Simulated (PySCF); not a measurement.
# Removing the step error of a finite difference

System: ethylene glycol (C₂H₆O₂), singlet, at a GFN2-xTB geometry. Level: PBE/6-31G*, polarisability in PySCF. Sums are taken with unrounded values, so a last digit can differ.

Second differences of the energy in a field along z gave a polarisability along z of 27.973 bohr³ at step 0.005 and 28.009 bohr³ at step 0.02 (atomic units).

**Question.** Extrapolate to zero step.

**Answer.** The leading error of a symmetric difference goes as h², so A(h) = A0 + c h². Then c = (28.009 - (27.973))/(0.02² - 0.005²) = 96.8 (atomic units) and A0 = 27.973 - c × 0.005² = 27.970 bohr³. The analytic value from the same program and level is 27.970 bohr³: the smaller step missed it by 0.002, the extrapolation by 0.000.
